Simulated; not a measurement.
Reactions of `C[CH2][SbH][SiH3]`.

Isolated molecules relaxed with PBE0-D4/def2-TZVP; ΔE leaves out vibrations. CCSD(T)/CBS adds triple-zeta CCSD(T) − MP2 to the extrapolated MP2 energy (def2 sets, frozen cores). This one scheme is used for every species. Functionals use def2-TZVPP. Elements past krypton have def2 core potentials. For Ge, I, Sb, Sn outer-core shells are correlated without core-valence functions, which leaves a few kJ/mol of doubt a bond. Scalar relativity is left out up to krypton. One conformer a species, not always the lowest.

| reaction | CCSD(T)/CBS(def2) (kcal/mol) |
| --- | --- |
| `C[CH2][SbH][SiH3]` → `CC[SiH2][SbH2]` | -4.4 |
| `C[CH2][SbH][SiH3]` → `C[CH2][SbH2]` + `[SiH2]` | 64.8 |
| `C[CH2][SbH][SiH3]` + HI → `[SiH3]I` + `C[CH2][SbH2]` | -11.9 |
| `C[CH2][SbH][SiH3]` + H₂O → `[OH][SbH][SiH3]` + `CC` | ? |
| `C[CH2][SbH][SiH3]` + H₂O → `C[CH2][SbH][OH]` + SiH₄ | 7.2 |
| `C[CH2][SbH][SiH3]` + `N[CH2][GeH3]` → `[SiH3]N[CH2][GeH3]` + `C[CH2][SbH2]` | ? |
| `C[CH2][SbH][SiH3]` + HCl → `[SiH3][SbH][Cl]` + `CC` | ? |
| `C[CH2][SbH][SiH3]` + `NCF` → `FCN[SiH3]` + `C[CH2][SbH2]` | -1.0 |
| `C[CH2][SbH][SiH3]` + `OCCO` → `[OH][SbH][SiH3]` + `CCCCO` | -13.4 |
| `C[CH2][SbH][SiH3]` + `C[S][Sn][OH]` → `C[S][Sn][O][SiH3]` + `C[CH2][SbH2]` | -17.5 |

**Question.** Fill in the missing values. (Best estimate.)

**Answer.** The calculation gave: `C[CH2][SbH][SiH3]` + H₂O → `[OH][SbH][SiH3]` + `CC`: -2.8 kcal/mol; `C[CH2][SbH][SiH3]` + `N[CH2][GeH3]` → `[SiH3]N[CH2][GeH3]` + `C[CH2][SbH2]`: -2.3 kcal/mol; `C[CH2][SbH][SiH3]` + HCl → `[SiH3][SbH][Cl]` + `CC`: -20.5 kcal/mol.

Largest T1 diagnostic: 0.016, for `C[S][Sn][OH]`.

Wall-clock times of runs on species here (2 to 15 atoms): PBE0-D4/def2-TZVPP single point (21 runs), 0.2 to 8 s each on 2 to 4 threads, plus one NVIDIA H100 GPU for one of the runs; PBE0-D4/def2-TZVP vibrational analysis (17 runs), 0.8 s to 3.7 min each on 2 to 4 threads. They ran on various AMD EPYC, Arm Neoverse and Intel Xeon processors (where recorded). Some hosts and some GPUs were shared, so the times are rough. The program was a development build.
